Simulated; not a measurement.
All-electron atom: the fermium ion Fm5+ in [Rn] 5f9.

Method: Dirac Kohn-Sham, BLYP, spin-unpolarised, spherical densities, finite nucleus; open shells fill j = l - 1/2 first; Fermi nuclear charge, rms radius 5.89 fm (estimated from 0.836 A^(1/3) + 0.57 fm); computed with a radial shooting solver on a logarithmic mesh with Libxc functionals.

Energy parts (hartree):
| part | energy |
|---|---|
| total | -34877.3343 |
| kinetic | 44891.4395 |
| electron-nucleus | -91828.8209 |
| Hartree | 12619.8764 |
| exchange-correlation | -559.8293 |

Orbitals (lengths in bohr, moments of r in powers of bohr; r(90%) holds 90 % of the orbital's charge):
orbital  occ.  eigenvalue (hartree)  r(90%)
1s1/2       2             -5226.293  0.0225
2s1/2       2             -1010.458  0.0789
2p1/2       2             -978.8904  0.0677
2p3/2       4             -764.0076  0.0828
3s1/2       2             -263.4900   0.192
3p1/2       2             -248.6893   0.184
3p3/2       4             -198.1085   0.212
3d3/2       4             -174.7532   0.188
3d5/2       6             -165.0340   0.196
4s1/2       2             -72.04277   0.400
4p1/2       2             -65.12666   0.400
4p3/2       4             -51.39286   0.454
4d3/2       4             -40.45518   0.456
4d5/2       6             -38.01679   0.471
4f5/2       6             -23.60482   0.464
4f7/2       8             -22.92737   0.471
5s1/2       2             -18.43346   0.799
5p1/2       2             -15.56512   0.828
5p3/2       4             -11.98950   0.942
5d3/2       4              -7.77346    1.05
5d5/2       6              -7.23917    1.09
6s1/2       2              -4.44578    1.71
6p1/2       2              -3.53539    1.88
6p3/2       4              -2.87902    2.17
5f5/2       6              -2.56492    1.52
5f7/2       3              -2.47984    1.56

The highest occupied level is 5f7/2 at -67.480 eV. The electron density at the nucleus is 1.218e+07 e/bohr^3.

Timing: the calculation behind this took 0.18 s on one thread (processor not recorded).
